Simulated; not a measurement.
Results of a calculation; reference values are marked as such.
Ionisation ladder of fluorine, from F to F8+. Each ion is in the ground configuration listed by NIST, and IE = E(next ion) - E(this ion), with E = 0 for the bare nucleus. Code: a radial shooting solver on a logarithmic mesh with Libxc functionals. Model: Dirac Kohn-Sham, PBE, spin-unpolarised, spherical densities, finite nucleus; open shells fill j = l - 1/2 first; Fermi nuclear charge, rms radius 2.8976 fm.

\begin{tabular}{lrrrrrrrrr}
species & configuration & E (hartree) & IE, Delta-SCF (eV) & -e(HOMO) (eV) & HOMO & <r> HOMO (bohr) & IE, NIST (eV) & kind & error (eV) \\ \hline
F & [He] 2s2 2p5 & -99.74514 & 19.362 & 11.086 & 2p3/2 & 1.11 & 17.423 & exp. & +1.939 \\
F+ & [He] 2s2 2p4 & -99.03362 & 38.347 & 28.275 & 2p3/2 & 0.984 & 34.971 & exp. & +3.377 \\
F2+ & [He] 2s2 2p3 & -97.62438 & 60.590 & 48.959 & 2p3/2 & 0.897 & 62.708 & semi-emp. & -2.118 \\
F3+ & [He] 2s2 2p2 & -95.39775 & 85.858 & 72.806 & 2p1/2 & 0.828 & 87.18 & semi-emp. & -1.317 \\
F4+ & [He] 2s2 2p1 & -92.24251 & 113.67 & 99.350 & 2p1/2 & 0.772 & 114.25 & semi-emp. & -0.6 \\
F5+ & [He] 2s2 & -88.06536 & 157.59 & 144.17 & 2s1/2 & 0.804 & 157.16 & exp. & +0.4 \\
F6+ & [He] 2s1 & -82.27396 & 184.06 & 171.01 & 2s1/2 & 0.778 & 185.19 & exp. & -1.1 \\
F7+ & [He] & -75.50982 & 965.27 & 900.52 & 1s1/2 & 0.174 & 953.90 & theory & +11.4 \\
F8+ & 1s1 & -40.03675 & 1089.5 & 1030.0 & 1s1/2 & 0.168 & 1103.1 & theory & -13.7 \\
\end{tabular}

Reference values: NIST Atomic Spectra Database (exp. = measured, semi-emp. = semi-empirical, theory = theoretical value adopted there). Errors are taken from the NIST values before rounding. The ionisation energy per charge of the ion left behind rises most, in proportion, at F7+ ([He]), from 26.295 to 120.66 eV. Against the entries that are not theoretical the mean signed error is +2.1 % and the largest +11.1 %. Spin polarisation and multiplet splitting are left out, so open shells lie too high by an amount that depends on their filling.

Beside tabulated values, note that spin-unpolarised runs miss the spin-polarisation part of the exchange energy of open shells.

Time and hardware: 9 timed runs behind this needed 0.03 to 6 s of wall time each (median 0.06 s), on one thread (processor not recorded).
